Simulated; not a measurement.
Species: Kr III. Configuration: [Ar] 3d10 4s2 4p4. Calculated with a radial shooting solver on a logarithmic mesh with Libxc functionals: Dirac Kohn-Sham, LDA (Slater exchange, Perdew-Wang correlation), spin-unpolarised, spherical densities, point nucleus; open shells are shared between the two j in proportion to 2j + 1.

Normalised radial functions P(r) = r R(r) (large component), r in bohr:

| r | 3p3/2 | 4p3/2 |
|---|---|---|
| 0.002715 | 0.0039 | 0.0013 |
| 0.003535 | 0.0065 | 0.0021 |
| 0.004603 | 0.0107 | 0.0035 |
| 0.005994 | 0.0176 | 0.0057 |
| 0.007805 | 0.0288 | 0.0094 |
| 0.01016 | 0.0466 | 0.0151 |
| 0.01323 | 0.0745 | 0.0242 |
| 0.01723 | 0.1170 | 0.0380 |
| 0.02244 | 0.1797 | 0.0583 |
| 0.02922 | 0.2684 | 0.0871 |
| 0.03804 | 0.3860 | 0.1251 |
| 0.04954 | 0.5277 | 0.1707 |
| 0.06451 | 0.6739 | 0.2171 |
| 0.08399 | 0.7811 | 0.2499 |
| 0.1094 | 0.7807 | 0.2458 |
| 0.1424 | 0.5946 | 0.1790 |
| 0.1854 | 0.1771 | 0.0358 |
| 0.2415 | -0.4245 | -0.1625 |
| 0.3144 | -1.0375 | -0.3446 |
| 0.4094 | -1.4216 | -0.4076 |
| 0.5331 | -1.4208 | -0.2744 |
| 0.6942 | -1.0858 | 0.0444 |
| 0.9039 | -0.6308 | 0.4386 |
| 1.177 | -0.2692 | 0.7465 |
| 1.533 | -0.0795 | 0.8421 |
| 1.996 | -0.0149 | 0.7095 |
| 2.599 | -0.0016 | 0.4502 |
| 3.384 | -0.0001 | 0.2071 |
| 4.406 | 0.0000 | 0.0644 |
| 5.737 | 0.0000 | 0.0123 |

3p3/2: eigenvalue -217.72 eV, 1 radial node at r = 0.202 bohr, <r> = 0.544 bohr, 90 % of the charge inside 0.831 bohr. 4p3/2: eigenvalue -30.884 eV, 2 radial nodes at r = 0.195, 0.673 bohr, <r> = 1.75 bohr, 90 % of the charge inside 2.61 bohr.

The run behind this took 0.11 s (wall time) on one thread (processor not recorded).
